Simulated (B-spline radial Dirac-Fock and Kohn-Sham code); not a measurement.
## Og: non-radiative channels of the N7 vacancy

System: atomic oganesson, 1s2 2s2 2p6 3s2 3p6 3d10 4s2 4p6 4d10 4f14 5s2 5p6 5d10 5f14 6s2 6p6 6d10 7s2 7p6 (predicted ground configuration).

The run's input, task.json:

```json
{"items": [{
  "Z": 118,
  "q": 0,
  "cfg": [[1, 0, 2], [2, 0, 2], [2, 1, 6], [3, 0, 2], [3, 1, 6], [3, 2, 10], [4, 0, 2], [4, 1, 6], [4, 2, 10], [4, 3, 14], [5, 0, 2], [5, 1, 6], [5, 2, 10], [5, 3, 14], [6, 0, 2], [6, 1, 6], [6, 2, 10], [7, 0, 2], [7, 1, 6]],
  "A": 295,
  "rrms": 6.1352,
  "do": ["binding", "quiet", "decay"],
  "holes": ["K", "L1", "L2", "L3", "M1", "M2", "M3", "M4", "M5", "N1", "N2", "N3", "N4", "N5", "N6", "N7"]
}]}
```

Launch: `python xray_run.py task.json out`

Calculated with a radial finite-basis atomic code, using one-electron (LDA, Dirac) transition rates at Dirac-Fock energies. Kinetic energies are configuration averages from the vacuum level; the two-hole energies are estimated from single-hole states.

| transition | kinetic energy (eV) | width (meV) | share (%) |
| --- | --- | --- | --- |
| N7-O1O6 | 23.65 | 55.3 | 2.9 |
| N7-O1O7 | 33.65 | 282 | 14.8 |
| N7-O2O7 | 161.3 | 114 | 6.0 |
| N7-O3O4 | 185.0 | 31.8 | 1.7 |
| N7-O3O5 | 229.8 | 53.9 | 2.8 |
| N7-O4O5 | 416.9 | 15.7 | 0.8 |
| N7-O3O6 | 460.0 | 24.5 | 1.3 |
| N7-O5O5 | 460.0 | 12.6 | 0.7 |
| N7-O3O7 | 470.6 | 186 | 9.7 |
| N7-O4O7 | 659.2 | 171 | 8.9 |
| N7-O5O6 | 692.1 | 11.5 | 0.6 |
| N7-O5O7 | 703.7 | 216 | 11.3 |
| N7-O7P1 | 868.4 | 27.2 | 1.4 |
| N7-O7P2 | 920.4 | 26.8 | 1.4 |
| N7-O6O7 | 934.2 | 248 | 13.0 |
| N7-O7O7 | 944.6 | 257 | 13.5 |
| N7-O7P3 | 998.2 | 36.5 | 1.9 |
| N7-O7P4 | 1065.8 | 28.6 | 1.5 |
| N7-O7P5 | 1073.4 | 35.4 | 1.9 |

The listed channels hold 96 % of the non-radiative rate. Summed by principal shells, of 1.91 eV in all: NOO 88.4 %, NOP 10.6 %, NOQ 0.9 %.
